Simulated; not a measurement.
A made-up structure of CBCl₂F, singlet:

```
5
angstrom
F 0.6149 -0.8054 2.2554
B 0.2593 -0.3396 0.9509
C -0.1277 0.1673 -0.4685
Cl -1.2969 -0.8671 -1.6012
Cl 0.5504 1.8447 -1.1366
```

It is relaxed with PBE-D4/def2-SVP and then PBE0-D4/def2-TZVP. Atoms count as bonded within 1.22 times the sum of their covalent radii (H–H: 0.88 Å). The end point is not checked to be a true minimum.

(1) Does its bonding change? (A judgement: the text doesn't fix the answer.)

## Answers

(1) The calculation gives: No: no bond forms or breaks.

Where it ends: The first stage lowers the energy by 1.46 eV in 6 steps. It ends as CBCl₂F ([F][B][C]([Cl])[Cl]):
```
atom    x (Å)    y (Å)    z (Å)
  F1   0.5490  -0.7191   2.0137
  B2   0.2315  -0.3032   0.8490
  C3  -0.1140   0.1494  -0.4183
 Cl4  -1.1579  -0.7742  -1.4297
 Cl5   0.4914   1.6471  -1.0148
```

Labels in which every atom is bracketed show which atoms are joined, not bond orders.

For scale, one of the runs: PBE0-D4/def2-TZVP relaxation, 167 basis functions, launched by `dft run in.yaml --threads 2 --pin off --events-out ev --progress --plain --max-ram 4352MiB`. The run took about 12 s on 2 CPU threads of an Intel Xeon 6975P-C (shared host).
